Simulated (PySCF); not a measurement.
A species of formula C9H12O has this rotational fingerprint, computed with PySCF, PBE0-D3(BJ)/def2-SVP geometry optimisation, gas phase:

```
Rotational constants : A = 3888, B = 683.1, C = 617.0 MHz
Dipole components    : |μa| = 0.41 D, |μb| = 1.15 D, |μc| = 0.05 D
Inertial defect      : -50.78 u·Å²
κ                    : -0.96
```

Question: Which candidate fits, each taken in the one conformer that was computed?
A. `[CH3:1][O:2][c:3]1[cH:4][c:5]([CH3:6])[cH:7][c:8]([CH3:9])[cH:10]1` with C1–O2–C3–C4 1° (3,5-dimethylanisole)
B. `[CH3:1][CH2:2][c:3]1[cH:4][cH:5][c:6]([O:7][CH3:8])[cH:9][cH:10]1` with C1–C2–C3–C4 89°, C5–C6–O7–C8 0°
C. `[CH3:1][CH2:2][O:3][c:4]1[cH:5][cH:6][c:7]([CH3:8])[cH:9][cH:10]1` with C1–C2–O3–C4 180°, C2–O3–C4–C5 180°
D. `[CH3:1][C@H:2]1[CH2:3][C:4](=[O:5])[CH:6]=[C:7]1[CH:8]1[CH2:9][CH2:10]1` with C6–C7–C8–C9 40°

Answer: B. It is CCc1ccc(OC)cc1, a near-prolate asymmetric top, point group C1. The candidates at the same level (rigid rotor, commonest isotopes):

```csv
SMILES,A (MHz),B (MHz),C (MHz),μa (D),μb (D),μc (D),Δ (u·Å²),point group,rotor
CCOc1ccc(C)cc1,4679,637.6,567.2,0.53,1.06,0.05,-9.57,–,near-prolate asymmetric top
C[C@H]1CC(=O)C=C1C1CC1,2104,986.6,741.6,3.70,2.61,0.67,-70.99,C1,asymmetric top
COc1cc(C)cc(C)c1,1741,1098,682.3,0.55,1.06,0.04,-9.63,–,asymmetric top
CCc1ccc(OC)cc1,3888,683.1,617.0,0.41,1.15,0.05,-50.78,C1,near-prolate asymmetric top
```

`CCOc1ccc(C)cc1` has A 20 % too high; `COc1cc(C)cc(C)c1` has B 61 % too high; `C[C@H]1CC(=O)C=C1C1CC1` has A 46 % too low. No structure here is proved a minimum.

Time and hardware: 4 timed runs behind this (PBE0-D3(BJ)/def2-SVP geometry optimisation; inputs of 22 atoms) needed 80 s to 3 min of wall time each, on one thread of Arm Neoverse V1 or Arm Neoverse V2 (where recorded). Some hosts were shared with other jobs.
